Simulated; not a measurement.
Values are calculated unless marked as measured or tabulated.
All-electron atom: Ac LV in [Ar] 3d10 4s2 4p5.

Code: a radial shooting solver on a logarithmic mesh with Libxc functionals. Model: non-relativistic Kohn-Sham, PBE, spin-polarised, spherical densities, point nucleus; open shells are filled with parallel spins first (spin-orbit coupling, left out, can overturn this in heavy ions); relativity is left out, which matters for an element this heavy.

Energy parts (eV):
part                       energy
total                  -584923.49
kinetic                 584869.68
electron-nucleus      -1269968.38
Hartree                 108165.86
exchange-correlation     -7990.65

Orbitals (lengths in bohr, moments of r in powers of bohr; r(90%) holds 90 % of the orbital's charge):
[
 {"orbital": "1s up", "occ.": "1", "eigenvalue (eV)": "-96698.25", "<r>": "0.01700", "r(90%)": "0.0302"},
 {"orbital": "1s down", "occ.": "1", "eigenvalue (eV)": "-96697.01", "<r>": "0.01699", "r(90%)": "0.0302"},
 {"orbital": "2s up", "occ.": "1", "eigenvalue (eV)": "-19059.24", "<r>": "0.07112", "r(90%)": "0.109"},
 {"orbital": "2s down", "occ.": "1", "eigenvalue (eV)": "-19058.60", "<r>": "0.07112", "r(90%)": "0.109"},
 {"orbital": "2p up", "occ.": "3", "eigenvalue (eV)": "-18523.86", "<r>": "0.05999", "r(90%)": "0.0967"},
 {"orbital": "2p down", "occ.": "3", "eigenvalue (eV)": "-18522.78", "<r>": "0.05999", "r(90%)": "0.0967"},
 {"orbital": "3s up", "occ.": "1", "eigenvalue (eV)": "-6787.831", "<r>": "0.1744", "r(90%)": "0.253"},
 {"orbital": "3s down", "occ.": "1", "eigenvalue (eV)": "-6786.798", "<r>": "0.1744", "r(90%)": "0.253"},
 {"orbital": "3p up", "occ.": "3", "eigenvalue (eV)": "-6538.238", "<r>": "0.1653", "r(90%)": "0.245"},
 {"orbital": "3p down", "occ.": "3", "eigenvalue (eV)": "-6537.039", "<r>": "0.1652", "r(90%)": "0.245"},
 {"orbital": "3d up", "occ.": "5", "eigenvalue (eV)": "-6082.691", "<r>": "0.1431", "r(90%)": "0.219"},
 {"orbital": "3d down", "occ.": "5", "eigenvalue (eV)": "-6081.593", "<r>": "0.1431", "r(90%)": "0.219"},
 {"orbital": "4s up", "occ.": "1", "eigenvalue (eV)": "-3359.401", "<r>": "0.3372", "r(90%)": "0.474"},
 {"orbital": "4s down", "occ.": "1", "eigenvalue (eV)": "-3354.318", "<r>": "0.3373", "r(90%)": "0.474"},
 {"orbital": "4p up", "occ.": "3", "eigenvalue (eV)": "-3246.183", "<r>": "0.3320", "r(90%)": "0.471"},
 {"orbital": "4p down", "occ.": "2", "eigenvalue (eV)": "-3241.136", "<r>": "0.3321", "r(90%)": "0.472"}
]

The highest occupied level is 4p down at -3241.1 eV. Virial ratio -V/T = 2.00009. The density falls to 0.001 e/bohr^3 at r = 0.85 bohr. For comparison, the ionisation energy in NIST's Atomic Spectra Database is 3334 eV (theoretical). In exact Kohn-Sham theory the highest level is minus the ionisation energy, but local and semilocal functionals leave it too shallow, through self-interaction and a potential that decays too fast; potentials with the right tail come closer. Spin moment in Bohr magnetons: 1.

Cost: the run behind this took 0.11 s on one thread (processor not recorded).
